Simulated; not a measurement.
`C[SiH2][O][ZnH]` + H₂ → `[SiH3][O][ZnH]` + CH₄  (hydrogenolysis of the Si–C bond)

Program: an electronic-structure code. Geometries: PBE0-D4/def2-TZVP. ΔE: electronic, gas phase. CBS: MP2 limit from def2 TZ/QZ plus the TZ coupled-cluster correction, frozen cores. This one scheme is used for every species. Functionals use def2-TZVPP. Scalar relativity is left out up to krypton. One conformer a species, not always the lowest.

(1) Is it downhill or uphill in electronic energy at CCSD(T)/CBS, and by how much? (An estimate is asked.)

(2) What do these levels give: PBE-QIDH, PBE, r2SCAN, MP2/def2-TZVPP, MP2/def2-QZVPP, CCSD/CBS(def2)? (Best estimate.)

Largest T1 diagnostic among the species: 0.016.

Results:

(1) The calculation gave: Downhill: ΔE = -4.7 kcal/mol.

(2) The program gave: PBE-QIDH -5.3, PBE -5.2, r2SCAN -4.6, MP2/def2-TZVPP -4.3, MP2/def2-QZVPP -3.9, CCSD/CBS(def2) -5.7 kcal/mol.

From BLYP to BHLYP (50 % exact exchange), in def2-TZVPP and without D4, ΔE moves by −0.9 kcal/mol. The D4 term adds +1.8 kcal/mol with B3LYP and +1.0 kcal/mol with PBE0; it sums over pairs of atoms, weighted by their polarisabilities, and B3LYP, whose exchange is more repulsive, gets the larger term.

B3LYP here is the variant with VWN-RPA as its local correlation; programs differ in this.

Wall-clock times of runs on species here (2 to 10 atoms): CCSD(T)/def2-TZVPP single point (2 runs), 0.1 to 0.55 s each on 2 threads; PBE0-D4/def2-TZVP vibrational analysis (4 runs), 0.15 s to 2.3 min each on 2 to 4 threads, plus one NVIDIA H100 GPU for one of the runs. The processor was AMD EPYC 7R13 (where recorded). Some hosts and some GPUs were shared with other jobs. The program was a development build.
